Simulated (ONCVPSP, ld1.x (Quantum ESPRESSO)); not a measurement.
## Pseudopotentials across the periodic table

Generated with ld1.x 7.5 (TM, RRKJ, ultrasoft, PAW), atompaw 4.2 or ONCVPSP 4.0.1. The cutoff is in Ry: for ld1.x and atompaw files where the sum of valence levels is converged to 10 mRy in a Bessel basis, for ONCV files where the hardest occupied wave has 1 mHa per electron of residual kinetic energy. The error is the largest all-electron minus pseudo excitation energy over each file’s own test configurations (ionisations up to +4, promotions, holes and added fractions of an electron), all of which were solved. The labels leave out finer settings (local radius, basis sizes, second energies), which also bear on the numbers. Spin-polarised tests are not counted. The rows are a selection from randomly drawn settings: files with unsolved tests, undetermined cutoffs or missed reference levels are left out.

A true bound ghost makes a file unfit for plane-wave use even where its test errors are small: the radial tests pick states by their node count and pass the ghost by.

| element | potential | cutoff (Ry) | largest error (meV) | bound ghosts |
| --- | --- | --- | --- | --- |
| He | ONCV, PBEsol, non-relativistic, rc 0.55/0.55 (sp), local smoothed, core correction no, reference 1s1, qcut 12.6/13.8, projectors 2/2 | 143 | +11 | none |
| Al | ONCV, LDA (Perdew-Wang 92), non-relativistic, rc 1.95/2.55 (sp), local smoothed, core correction yes, reference 3s2 3p1, qcut 3.6/3, projectors 3/2 | 11 | -6.0 | none |
| Cl | RRKJ, PBEsol, scalar-relativistic, rc 1.25/1.20/1.15 (spd), local p, core correction yes, reference 3s2 3p5 | 70 | +147 | none |
| Cr | ONCV, PBE, scalar-relativistic, rc 1.50/1.45/1.85 (spd), local smoothed, core correction yes, reference 3s2 3p6 3d4, qcut 7.1/9.5/9.9, projectors 2/2/2 | 71 | +72 | none |
| Bi | ONCV, LDA (Perdew-Zunger), scalar-relativistic, rc 1.45/1.80/1.35 (spd), local smoothed, core correction yes, reference 5s2 5p6 5d10 6s2 6p2.5, qcut 8.4/7/8.5, projectors 3/2/2 | 53 | -11 | none |
| U | ONCV, LDA (Perdew-Wang 92), non-relativistic, rc 3.10/1.90/3.20/1.35 (spdf), local smoothed, core correction yes, reference 5f3 6s2 6p6 6d1 7s2, qcut 3.6/4/4/11.2, projectors 2/2/3/2 | 100 | -29 | s |

**Question.** Fill in the row for Ra: ONCV, LDA (Perdew-Zunger), scalar-relativistic, rc 2.50/2.55/2.50 (spd), local d, core correction yes, reference 6s2 6p6 7s2, qcut 5.7/6.8/4.4, projectors 2/2/0.

**Answer.** cutoff 23 Ry, largest error -11 meV, bound ghosts: s, p.

**Question.** Fill in the row for Cu: ONCV, PBE, scalar-relativistic, rc 1.15/0.75/0.90 (spd), local smoothed, core correction yes, reference 3s2 3p6 3d10, qcut 13.8/11.7/15.6, projectors 2/2/1.

**Answer.** cutoff 208 Ry, largest error -6.4 meV, bound ghosts: none.

Cost: 8 timed runs behind this took 2.6 to 5.2 s of wall time each (median 3.2 s), on one thread (processor not recorded).
